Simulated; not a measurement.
The same path of CH₄NOSb (8 atoms, charge 0, multiplicity 1) was run twice with different band settings. Lost on the way: C2–N3, C2–H5. Made: N3–H5.

These are results of RKS PBE0-D4/def2-SVP, not measurements.

Relaxed end points:

```xyz
8
Properties=species:S:1:pos:R:3
O -0.479 1.587 -1.019
C 0.415 1.286 -0.249
N 0.400 0.148 0.463
Sb -1.336 -0.981 0.128
H 1.306 1.938 -0.087
H 1.185 -0.095 1.057
H -0.776 -1.650 -1.354
H -0.623 -2.289 1.006
```

```xyz
8
Properties=species:S:1:pos:R:3
O -0.448 1.965 -1.972
C 0.640 2.060 -1.681
N 0.471 0.257 0.726
Sb -1.161 -0.999 0.637
H 0.536 0.710 1.636
H 1.360 -0.204 0.544
H -0.909 -1.356 -1.023
H -0.397 -2.489 1.077
```

Common settings: movable images 7; climbing image yes; spring 5.0 eV/Å²; optimiser quadratic models (default); force threshold 0.05 eV/Å; iteration limit 60; end points relaxed.

| run | start path |
| --- | --- |
| 1 | through a guess of the saddle point |
| 2 | straight line |

What does each run give, and how far can it be trusted?

Run 1: converged after 18 iterations, highest image 3.624 eV above the first end. Neighbouring images differ by up to 2.4 eV, so the band resolves the path poorly. A vibrational analysis at the climbing image gives one clearly imaginary mode, 1749i cm⁻¹: a first-order saddle point.
Run 2: converged after 20 iterations, highest image 3.624 eV above the first end. Neighbouring images differ by up to 2.4 eV, so the band resolves the path poorly. Another band between the same ends (7 images) ends at a top of the same energy, where a vibrational analysis finds 1 clearly imaginary mode.
The orbitals stay closed-shell, which can raise the energy where a bond breaks towards radicals; this wasn't checked here.

Wall-clock times: PBE0-D4/def2-SVP relaxation (2 runs, 8 atoms), 41 s to 2.6 min each; PBE0-D4/def2-SVP vibrational analysis, 2.1 min; PBE0-D4/def2-SVP path search (2 runs, 8 atoms), 7.9 to 8.7 min each. They ran on 2 threads of Arm Neoverse N1. Launch command: `dft run input.yaml --threads 2 --pin off --max-ram 3072MiB --backend cpu --events-out ev --progress --plain --runs-dir out`. Each time covers all that its run computed. The hosts were shared, so the times are rough. The program was a development build.
